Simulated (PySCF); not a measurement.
What settings do to a single point of Lu(amd)3

The sound run of Lu(amd)3 (singlet in the valence; each metal's 4f electrons, 14 of them, lie in its core potential, out of spins and levels) uses PySCF 2.14.0, RKS r2SCAN, Lu lcecp-1-SVP with ECP60, N def2-SVP, C def2-SVP, H def2-SVP; non-relativistic Hamiltonian with scalar-relativistic core potentials where named; density fitting; no spin-orbit coupling, grid (50, 194), threshold 1e-8 Eh and 55 cycles, at the relaxed geometry:

```xyz
19

Lu    0.0000    0.0000    0.0000
N     2.0468    0.4728    1.0315
N     2.0468   -0.4729   -1.0315
C     2.7323    0.0000    0.0000
H     3.8435    0.0000    0.0000
H     2.6137    0.8222    1.7960
H     2.6137   -0.8222   -1.7960
N    -1.4329    1.5362    1.0315
N    -0.6139    2.0090   -1.0315
C    -1.3661    2.3662    0.0000
H    -1.9217    3.3286    0.0000
H    -2.0189    1.8524    1.7960
H    -0.5948    2.6746   -1.7960
N    -0.6139   -2.0090    1.0315
N    -1.4329   -1.5361   -1.0315
C    -1.3662   -2.3662    0.0000
H    -1.9218   -3.3285    0.0000
H    -0.5948   -2.6746    1.7960
H    -2.0189   -1.8524   -1.7960
```

There Lu1 has a Mulliken charge of 0.93 e and the dipole about the centre of mass is 0.00 D. Each run below changes one thing and starts from free metal ions and neutral atoms unless it says otherwise; with 55 cycles, smearing, a level shift and second-order steps follow where DIIS fails, and their cycles count. Energy shifts count from the sound run. On f atoms grids over 110 angular points are at least (60, 302).

| change | outcome | cycles | energy shift (eV) | largest force component (eV/Å) | charge on Lu1 (e) | dipole about the centre of mass (D) |
| --- | --- | --- | --- | --- | --- | --- |
| start from a density of up to 30 smeared cycles (not counted) | converged | 8 | 0.0000 | 0.01 | 0.92 | 0.00 |
| N3 put 0.5 Å from Lu1, limit 89 cycles | not converged | 27 | – | – | – | – |

(1) One further run converged with energy shift (eV) 0.0539, largest force component (eV/Å) 0.12, charge on Lu1 (e) 0.93, dipole about the centre of mass (D) 0.01. Which change was it?
A. threshold 0.0001
B. cycle limit 5
C. grid (40, 110)

(2) And the other changes listed?

Forces carry noise of the integration grid, about 0.01 to 0.03 eV/Å.

No frequency check is given that shows the relaxed geometry to be a minimum. An lcecp potential fixes the number of 4f electrons, so in runs with it no electron can move into or out of that shell.

Answers

(1) C.

(2) 
```tsv
change	outcome	cycles	energy shift (eV)	largest force component (eV/Å)	charge on Lu1 (e)	dipole about the centre of mass (D)
threshold 0.0001	converged	6	0.0000	0.01	0.93	0.00
cycle limit 5	not converged	5	–	–	–	–
```

Timing: 7 timed runs behind this (inputs of 19 atoms; 2 unconverged or failed) lasted 4.4 s to 3 min of wall time each (median 11 s), on 4 threads of AMD EPYC 9R45 (Zen 5). The hosts were shared, so the times are rough.
